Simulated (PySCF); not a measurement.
Method: PBE-D3(BJ)/def2-TZVP // PBE0-D3(BJ)/def2-SVP (PySCF). Isolated molecules, 0 K electronic values unless said otherwise. One relaxed conformer stands for a flexible species; it need not be the lowest. Delta-SCF ions had no search for a lower state. Excitations are Tamm–Dancoff values on a coarser integration grid. The basis has no diffuse functions, so Rydberg states are missing or too high.

Reference species (SMILES): `Bc1cc(O)ccc2cccc1-2` (neutral, multiplicity 1).

| Property | Value |
|---|---|
| S1 oscillator strength | 0.007 |
| S1–T1 gap (TDA) | 0.39 eV |
| vertical ionisation energy (Delta-SCF) | 7.37 eV |

Changed species: `Bc1ccc2cc(O)cc-2cc1`.

Task: Give the shifts of the S1 oscillator strength, S1–T1 gap (TDA) and vertical ionisation energy (Delta-SCF).

Result: the S1 oscillator strength is nearly the same; the S1–T1 gap (TDA) increases by 0.11 eV, to 0.50 eV; the vertical ionisation energy (Delta-SCF) rises by 0.19 eV, to 7.56 eV.
